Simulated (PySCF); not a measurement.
**Finite-field polarisability of Si²⁺ (silicon, charge +2)**

[Ne] 3s2, closed-shell 1S. Computed with PySCF 2.14 in def2-QZVPPD (10s6p5d2f1g, 76 functions), with no relativity, point nucleus. Frozen: [Ne]. Energy changes in a uniform field (μhartree):

```
axis  F (au)        HF       MP2      CCSD   CCSD(T)
   x   0.004  -100.733   -98.099   -96.695   -96.695
   x   0.008  -402.945  -392.415  -386.798  -386.798
```

Derive α along x at CCSD(T) from the two fields.

With ΔE = −αF²/2 − γF⁴/24, α = −(16 ΔE(F) − ΔE(2F))/(6F²) = 12.09 bohr³.

And the mean polarisability at each level?

HF 12.59, MP2 12.26, CCSD 12.09, CCSD(T) 12.09 bohr³.
